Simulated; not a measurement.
Cartesian coordinates (Å):
```xyz
12

C     -1.4634    -0.3047    -0.6876
C     -0.9953     0.3491     0.5651
C      0.2745     0.4960     0.9444
Si     1.7590    -0.0898    -0.0177
H     -2.1203    -1.1504    -0.4605
H     -0.6375    -0.6719    -1.3002
H     -2.0507     0.3936    -1.2923
H     -1.7852     0.7328     1.2109
H      0.4582     0.9982     1.8918
H      1.8343     0.5465    -1.3621
H      2.9925     0.2602     0.7344
H      1.7391    -1.5646    -0.2238
```
Charge 0, multiplicity 1.

Level of theory: frozen-core CCSD(T)/cc-pVTZ // PBE0-D3(BJ)/def2-TZVP.

The HF energy is -407.22396 Ha. The MP2 correlation energy comes out as -0.63277 Ha.

### Question
Estimate the CCSD correlation energy, the (T) correction, the total energy and the T1 diagnostic.

### Answer

- CCSD correlation energy = -0.68435 Ha
- (T) correction = -0.02824 Ha
- CCSD(T) total energy = -407.93655 Ha
- T1 diagnostic = 0.011
